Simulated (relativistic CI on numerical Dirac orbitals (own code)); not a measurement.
## Energy levels of No XLIV

Method of calculation: Dirac-Coulomb-Breit CI, KLI orbitals optimised for each configuration, a model potential for QED, unscaled Slater integrals (own radial code, finite nucleus).

CI space (outside the closed core [Ar] 3d10): 4s²4p⁶4d¹⁰4f¹³, 4s²4p⁶4d⁹4f¹⁴, 4s²4p⁶4d¹⁰4f¹²5s, 4s²4p⁶4d¹⁰4f¹¹5s², 4s²4p⁶4d¹⁰4f¹²5p, 4s²4p⁵4d¹⁰4f¹⁴, 4s²4p⁶4d¹⁰4f¹¹5s5p, 4s²4p⁶4d¹⁰4f¹²5d, 4s²4p⁶4d⁹4f¹³5s, 4s²4p⁶4d¹⁰4f¹¹5p², 4s²4p⁶4d¹⁰4f¹¹5s5d, 4s²4p⁶4d⁹4f¹²5s², 4s4p⁶4d¹⁰4f¹⁴, 4s²4p⁶4d⁸4f¹⁴5s, 4s²4p⁶4d¹⁰4f¹²5f, 4s²4p⁶4d¹⁰4f¹¹5p5d, 4s²4p⁶4d⁹4f¹²5s5p, 4s²4p⁶4d⁹4f¹³5p, 4s²4p⁶4d¹⁰4f¹²6s, 4s²4p⁶4d⁸4f¹⁴5p, 4s²4p⁶4d¹⁰4f¹²5g, 4s²4p⁶4d¹⁰4f¹¹5d², 4s²4p⁶4d⁹4f¹²5p², 4s²4p⁶4d¹⁰4f¹²6p, 4s²4p⁶4d⁸4f¹³5s², 4s²4p⁶4d⁹4f¹³5d, 4s²4p⁵4d¹⁰4f¹²5s², 4s²4p⁶4d⁸4f¹⁴5d, 4s²4p⁶4d¹⁰4f¹²6d, 4s²4p⁵4d¹⁰4f¹³5s, 4s²4p⁵4d⁹4f¹⁴5s, 4s²4p⁶4d¹⁰4f¹²7s, 4s²4p⁶4d⁹4f¹³6s, 4p⁶4d¹⁰4f¹⁴5s. Levels of other configurations are missing.

The lowest level is 4s²4p⁶4d¹⁰4f¹³ ²F°7/2, with 100 % of that term; Hund's rules for 4s²4p⁶4d¹⁰4f¹³ give ²F° with J = 7/2, in agreement.

```csv
No.,Configuration,Term,J,E (eV),%,Next component (%),Landé g
1,4s²4p⁶4d¹⁰4f¹³,²F°,7/2,0.000,100,,1.136
2,4s²4p⁶4d¹⁰4f¹³,²F°,5/2,21.973,100,,0.849
3,4s²4p⁶4d¹⁰4f¹²5s,⁴H,13/2,303.583,94,6 ²I,1.215
4,4s²4p⁶4d¹⁰4f¹²5s,²H,11/2,305.461,62,32 ⁴H,1.086
5,4s²4p⁶4d¹⁰4f¹²5s,⁴F,9/2,305.703,62,34 ²G,1.237
6,4s²4p⁶4d¹⁰4f¹²5s,²F,7/2,306.896,40,38 ²G,1.034
7,4s²4p⁶4d¹⁰4f¹²5s,²D,5/2,312.990,52,29 ⁴P,1.260
8,4s²4p⁶4d¹⁰4f¹²5s,²D,3/2,313.301,54,23 ⁴F,0.846
9,4s²4p⁶4d¹⁰4f¹²5s,⁴P,1/2,324.243,46,39 ²S,2.097
10,4s²4p⁶4d¹⁰4f¹²5s,⁴H,9/2,325.571,74,20 ²H,0.965
11,4s²4p⁶4d¹⁰4f¹²5s,⁴H,11/2,325.592,67,33 ²H,1.112
12,4s²4p⁶4d¹⁰4f¹²5s,⁴F,7/2,327.434,62,21 ²G,1.064
13,4s²4p⁶4d¹⁰4f¹²5s,²G,9/2,328.022,38,31 ⁴F,1.111
14,4s²4p⁶4d¹⁰4f¹²5s,⁴F,5/2,328.711,65,33 ²F,0.973
15,4s²4p⁶4d¹⁰4f¹²5s,²F,7/2,329.027,56,19 ⁴F,1.065
16,4s²4p⁶4d¹⁰4f¹²5s,⁴P,5/2,334.531,55,32 ²F,1.290
17,4s²4p⁶4d¹⁰4f¹²5s,⁴F,3/2,334.940,39,33 ²P,1.065
18,4s²4p⁶4d¹⁰4f¹²5s,²I,13/2,336.324,94,6 ⁴H,1.079
19,4s²4p⁶4d¹⁰4f¹²5s,²I,11/2,336.449,93,6 ²H,0.927
20,4s²4p⁶4d¹⁰4f¹²5s,⁴P,3/2,338.599,66,31 ²P,1.568
21,4s²4p⁶4d¹⁰4f¹²5s,²P,1/2,339.936,70,30 ⁴P,1.262
22,4s²4p⁶4d¹⁰4f¹²5s,⁴H,7/2,348.190,67,28 ²G,0.743
23,4s²4p⁶4d¹⁰4f¹²5s,²H,9/2,349.394,47,25 ²G,0.980
24,4s²4p⁶4d¹⁰4f¹²5s,²D,3/2,354.781,45,36 ⁴F,0.758
25,4s²4p⁶4d¹⁰4f¹²5s,²D,5/2,355.019,44,25 ²F,1.135
26,4s²4p⁶4d¹⁰4f¹²5s,²S,1/2,369.576,60,24 ⁴P,1.960
27,4s²4p⁶4d¹⁰4f¹²5p,⁴G°,11/2,394.858,57,22 ²H°,1.189
28,4s²4p⁶4d¹⁰4f¹²5p,²I°,13/2,396.054,43,27 ⁴I°,1.110
29,4s²4p⁶4d¹⁰4f¹²5p,²F°,7/2,396.893,32,32 ⁴D°,1.189
30,4s²4p⁶4d¹⁰4f¹²5p,²G°,9/2,397.721,36,27 ²H°,1.084
31,4s²4p⁶4d¹⁰4f¹²5p,²D°,3/2,403.947,37,30 ²P°,1.132
32,4s²4p⁶4d¹⁰4f¹²5p,²F°,5/2,404.401,45,24 ²D°,0.982
33,4s²4p⁶4d¹⁰4f¹²5p,²P°,1/2,415.324,53,33 ⁴D°,0.664
34,4s²4p⁶4d¹⁰4f¹²5p,⁴I°,11/2,416.789,52,20 ²I°,0.991
35,4s²4p⁶4d¹⁰4f¹²5p,⁴G°,9/2,416.965,32,32 ⁴H°,1.043
36,4s²4p⁶4d¹⁰4f¹²5p,⁴G°,7/2,418.707,30,26 ²G°,1.029
37,4s²4p⁶4d¹⁰4f¹²5p,²H°,9/2,419.583,34,27 ²G°,1.006
38,4s²4p⁶4d¹⁰4f¹²5p,⁴F°,5/2,419.691,40,27 ⁴D°,1.119
39,4s²4p⁶4d¹⁰4f¹²5p,²F°,7/2,420.747,31,29 ⁴G°,1.060
40,4s²4p⁶4d¹⁰4f¹²5p,⁴P°,3/2,425.502,26,20 ²D°,1.207
41,4s²4p⁶4d¹⁰4f¹²5p,²D°,5/2,426.443,27,26 ⁴G°,1.064
42,4s²4p⁶4d¹⁰4f¹²5p,²K°,13/2,427.412,69,28 ²I°,0.974
43,4s²4p⁶4d¹⁰4f¹²5p,²H°,11/2,428.110,61,34 ²I°,1.035
44,4s²4p⁶4d¹⁰4f¹²5p,⁴P°,1/2,429.119,52,28 ⁴D°,1.790
45,4s²4p⁶4d¹⁰4f¹²5p,⁴D°,3/2,430.971,47,30 ²P°,1.252
46,4s²4p⁶4d⁹4f¹⁴,²D,5/2,439.352,100,,1.192
47,4s²4p⁶4d¹⁰4f¹²5p,⁴I°,9/2,439.521,50,36 ²H°,0.838
48,4s²4p⁶4d¹⁰4f¹²5p,²G°,7/2,441.848,42,27 ⁴H°,0.886
49,4s²4p⁶4d¹⁰4f¹²5p,²F°,5/2,446.123,44,28 ⁴G°,0.887
50,4s²4p⁶4d¹⁰4f¹²5p,²D°,3/2,447.391,40,24 ²P°,0.985
51,4s²4p⁶4d¹⁰4f¹²5p,²P°,1/2,461.243,69,22 ⁴D°,0.659
52,4s²4p⁶4d⁹4f¹⁴,²D,3/2,517.552,100,,0.791
53,4s²4p⁶4d¹⁰4f¹²5p,⁴I°,15/2,549.162,93,6 ²K°,1.185
54,4s²4p⁶4d¹⁰4f¹²5p,²G°,9/2,550.400,62,25 ⁴G°,1.110
55,4s²4p⁶4d¹⁰4f¹²5p,⁴G°,11/2,550.564,47,43 ²H°,1.167
56,4s²4p⁶4d¹⁰4f¹²5p,²G°,9/2,552.510,45,39 ⁴F°,1.169
57,4s²4p⁶4d¹⁰4f¹²5p,⁴H°,13/2,552.835,66,30 ²I°,1.170
58,4s²4p⁶4d¹⁰4f¹²5p,²F°,7/2,552.849,48,25 ⁴D°,1.146
59,4s²4p⁶4d¹⁰4f¹²5p,²D°,5/2,553.406,40,40 ²F°,1.033
60,4s²4p⁶4d¹⁰4f¹²5p,⁴G°,11/2,554.536,47,43 ²H°,1.164
61,4s²4p⁶4d¹⁰4f¹²5p,²D°,5/2,558.318,50,19 ²F°,1.164
62,4s²4p⁶4d¹⁰4f¹²5p,²P°,3/2,559.646,44,25 ²D°,1.132
63,4s²4p⁶4d¹⁰4f¹²5p,²F°,7/2,561.459,51,26 ⁴D°,1.169
64,4s²4p⁶4d¹⁰4f¹²5p,²P°,1/2,562.209,59,24 ⁴D°,0.745
65,4s²4p⁶4d¹⁰4f¹²5p,⁴G°,7/2,570.228,57,27 ²G°,0.995
66,4s²4p⁶4d¹⁰4f¹²5p,⁴I°,13/2,571.086,69,28 ²I°,1.096
67,4s²4p⁶4d¹⁰4f¹²5p,⁴G°,9/2,571.828,42,24 ⁴H°,1.060
68,4s²4p⁶4d¹⁰4f¹²5p,²P°,3/2,572.017,39,20 ²D°,1.335
69,4s²4p⁶4d¹⁰4f¹²5p,⁴H°,11/2,573.720,39,27 ²H°,1.101
70,4s²4p⁶4d¹⁰4f¹²5p,⁴G°,5/2,574.053,25,25 ⁴D°,1.020
```

Energies count from the lowest computed level; ° marks odd parity.

The mean weight of the leading LS term, summed over parents, in these 70 levels is 55 %, and that of the leading jj configuration (from the same eigenvectors) 98 %, so jj coupling describes them better and the LS labels are nominal.

At this charge energies of transitions that change n are usually good to better than 1 %, and those within a shell (Δn = 0) to a few per cent.

LS names give the leading component of a level, which can be under half, so a name can repeat, a term be missing and a line seem to break the LS rules.

The run behind this needed 16 s on one thread (processor not recorded).
